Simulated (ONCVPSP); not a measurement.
Plane-wave convergence, ONCV potential for Am (Z = 95)

ONCVPSP 4.0.1 input, shortened (lines: element, Z, core and valence counts, functional; n l f; lmax; l rc ep ncon nbas qcut; lloc lpopt rc5 dvloc0; l nproj debl; icmod fcfact rcfact), PBE, scalar-relativistic:

```
  Am 95.00   13    4        4      upf
    1    0    2.00
    2    0    2.00
    2    1    6.00
    3    0    2.00
    3    1    6.00
    3    2   10.00
    4    0    2.00
    4    1    6.00
    4    2   10.00
    4    3   14.00
    5    0    2.00
    5    1    6.00
    5    2   10.00
    5    3    7.00
    6    0    2.00
    6    1    6.00
    7    0    2.00
    3
    0    2.60    0.00    4    8    4.00
    1    2.50    0.00    5    9    6.30
    2    2.30    0.22    4    7    5.00
    3    1.85    0.00    4    7   10.70
    4    3    1.40    2.00
    0    3    1.30
    1    1    1.30
    2    2    1.00
    3    2    0.50
    3    3.25    1.25
```

In the d channel the program set the typed energies aside and used 0.050, 1.050 Ha.

For each optimised wave give the share of its norm inside rc, the residual kinetic energy above qcut (Ha) and the cutoffs (Ha) for errors of 10, 1, 0.1 and 0.01 mHa per electron.

| wave | norm inside rc | residual KE | 10 mHa | 1 mHa | 0.1 mHa | 0.01 mHa |
| --- | --- | --- | --- | --- | --- | --- |
| 6s | 0.987 | 1.9e-05 | 2.7 | 3.7 | 6.4 | 13.3 |
| 7s | 0.125 | 8.1e-05 | 2.2 | 4.5 | 7.8 | 28.4 |
| s projector 3 | 0.266 | 7.6e-04 | 5.0 | 7.7 | 15.8 | 32.7 |
| 6p | 0.895 | 6.2e-07 | 8.7 | 12.8 | 15.5 | 17.5 |
| d projector 1 | 0.449 | 2.4e-05 | 3.9 | 5.5 | 10.5 | 18.5 |
| d projector 2 | 0.258 | 6.4e-05 | 4.5 | 5.8 | 11.7 | 21.0 |
| 5f | 0.816 | 4.5e-07 | 33.7 | 40.1 | 45.2 | 49.4 |
| f projector 2 | 0.046 | 5.5e-09 | 26.2 | 34.4 | 40.9 | 46.1 |

The occupied waves need 40 Ha and 45 Ha for 1 and 0.1 mHa. Note: no bound ghost flagged; GHOST(+) flagged for s at 116.1 eV. 1 of 4 tests not solved or not reliable.

Cost: the ONCVPSP run behind this took 6.4 s of wall time on one thread (processor not recorded). Command: `oncvpsp.x < Am.dat > Am.out`.
